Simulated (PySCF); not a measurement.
# Spin–spin coupling constants

Geometry:
```
atom   x (Å)   y (Å)   z (Å)
 Ga1   0.208   0.364  -2.397
  O2   0.425   0.739  -0.314
  C3   1.233  -0.183   0.427
  C4   0.262  -1.010   1.284
  C5  -1.111  -0.365   1.030
  C6  -0.749   0.993   0.457
  H7   1.939   0.397   1.044
  H8   1.808  -0.772  -0.299
  H9   0.266  -2.069   0.994
 H10   0.543  -0.956   2.346
 H11  -1.674  -0.941   0.281
 H12  -1.728  -0.290   1.936
 H13  -1.500   1.432  -0.213
 H14  -0.500   1.725   1.246
 H15   1.729   0.498  -2.794
 H16  -0.800   1.540  -2.704
 H17  -0.382  -1.104  -2.262
```

Method: PBE/pcJ-1 (pcSseg-1 on Ga) (without the spin–dipole term)//PBE0-D3(BJ)/def2-SVP, PySCF; isolated molecule, single conformer, non-relativistic. Couplings are averaged over pairs made equivalent by symmetry, fast rotation or ring inversion, so a value needn't be that of the named pair in this geometry, while other rotamers aren't included; one pair stands for each set, and the list holds those of at least 1.5 Hz over up to four bonds, among pairs with at least one C or H atom (others weren't computed).

Isotopes: ¹³C, ¹H, ¹⁷O. Couplings to quadrupolar nuclei such as 17O and 33S are rarely resolved in practice.

```json
{"pair": "O2, C3", "bonds": "1", "J (Hz)": "22.2"}
{"pair": "C3, C4", "bonds": "1", "J (Hz)": "?"}
{"pair": "C3, H7", "bonds": "1", "J (Hz)": "142.2"}
{"pair": "C4, C5", "bonds": "1", "J (Hz)": "?"}
{"pair": "C4, H9", "bonds": "1", "J (Hz)": "?"}
{"pair": "O2, H7", "bonds": "2", "J (Hz)": "?"}
{"pair": "O2, H15", "bonds": "2", "J (Hz)": "-6.3"}
{"pair": "C3, C6", "bonds": "2", "J (Hz)": "2.6"}
{"pair": "C4, H11", "bonds": "2", "J (Hz)": "-2.4"}
{"pair": "H7, H8", "bonds": "2", "J (Hz)": "-9.1"}
{"pair": "H9, H10", "bonds": "2", "J (Hz)": "-12.0"}
{"pair": "H15, H16", "bonds": "2", "J (Hz)": "?"}
{"pair": "O2, H9", "bonds": "3", "J (Hz)": "-1.9"}
{"pair": "C3, H11", "bonds": "3", "J (Hz)": "2.5"}
{"pair": "C3, H13", "bonds": "3", "J (Hz)": "4.1"}
{"pair": "C3, H15", "bonds": "3", "J (Hz)": "?"}
{"pair": "C4, H13", "bonds": "3", "J (Hz)": "3.3"}
{"pair": "H7, H9", "bonds": "3", "J (Hz)": "7.7"}
{"pair": "H9, H11", "bonds": "3", "J (Hz)": "8.5"}
```

**Question.** Estimate the withheld couplings, with signs.

**Answer.** 
- ¹J(C3,C4) = 28.5 Hz (bond length 1.537 Å)
- ¹J(C4,C5) = 28.6 Hz (bond length 1.538 Å)
- ¹J(C4,H9) = 128.1 Hz (bond length 1.098 Å)
- ²J(O2,H7) = -7.9 Hz (mean over equivalent pairs that range from -10.7 to -5.1 Hz in this conformer)
- ²J(H15,H16) = 20.1 Hz (mean over equivalent pairs that range from 18.8 to 20.9 Hz in this conformer)
- ³J(C3,H15) = 1.6 Hz (mean over equivalent pairs that range from -0.1 to 3.2 Hz in this conformer)

Relativistic effects of the heavier atoms present are left out.

The PBE/pcJ-1 Ga:pcSseg-1 indirect spin-spin coupling run behind this (17 atoms in its input) took 2.4 min of wall time on one thread of Intel Xeon at 2.5 GHz, with a peak memory of 1.5 GiB. The host was shared with other jobs.
